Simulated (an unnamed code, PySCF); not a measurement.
ClMg (SMILES [Mg+][Cl]), charge +1, singlet, at a GFN2-xTB geometry (such geometries of metal compounds can be far from the true shape), with bond 2-1 at 2.4 times its length. Base run: PySCF with CASSCF(4,6)/6-31G.

PySCF was given this input:
```python
from pyscf import gto, scf, mcscf
import numpy

mol = gto.M(
    atom='''
Mg   -0.000000   -0.000000   -1.210739
Cl    0.000000    0.000000    3.746168
''',
    basis='6-31g',
    charge=1,
    spin=0,
    verbose=4,
)

mf = scf.RHF(mol)
mf.kernel()
mc = mcscf.CASSCF(mf, 6, 4)
mc.fix_spin_(ss=0.0)
mc.kernel()
occ = numpy.linalg.eigvalsh(mc.fcisolver.make_rdm1(mc.ci, mc.ncas, mc.nelecas))[::-1]
ss = mc.fcisolver.spin_square(mc.ci, mc.ncas, mc.nelecas)[0]
print('natural occupations', occ.round(4), ' <S^2>', round(ss, 4))
```

Programs used: unnamed code, PySCF; a row that names a program was run with it.

Variants of this job, named by their change:

```tsv
change	ΔE vs base (kcal/mol)	natural occupations	<S^2> of the state	outcome
base	0.000	1.99 1.00 1.00 0.01 0.00 0.00	0.00	converged
state_average = 2 states	0.480	-	-	converged
active space = 2 electrons, 3 orbitals	(withheld)	(withheld)	0.00	converged
orbitals = fixed (CASCI); correction = SC-NEVPT2	(withheld)	(withheld)	0.00	converged
code = unnamed; correction = SC-NEVPT2, all electrons	-15.98	-	-	converged
start = MP2 natural orbitals	0.000	1.99 1.00 1.00 0.01 0.00 0.00	0.00	converged
active space = 4 electrons, 5 orbitals	0.048	1.99 1.00 1.00 0.01 0.00	0.00	converged
conv_tol = 1e-5	0.058	1.99 1.00 1.00 0.01 0.00 0.00	0.00	converged
code = unnamed	0.001	-	-	converged
active space = 8 electrons, 7 orbitals	-	-	-	not converged
active space = 10 electrons, 8 orbitals	-	-	-	not converged
```

Q: What belongs in the gaps?

A: 
- active space = 2 electrons, 3 orbitals, ΔE vs base (kcal/mol): 6.48
- active space = 2 electrons, 3 orbitals, natural occupations: 1.05 0.95 0.00
- orbitals = fixed (CASCI); correction = SC-NEVPT2, ΔE vs base (kcal/mol): -14.36
- orbitals = fixed (CASCI); correction = SC-NEVPT2, natural occupations: 2.00 1.00 1.00 0.00 0.00 0.00

Active orbitals are taken around the Fermi level unless the row says otherwise; CASSCF can end in different local minima, and two programs can end on different orbitals. State-averaged rows give the lowest state.

The unnamed code warned in this series: other orbitals give a lower active-space energy.
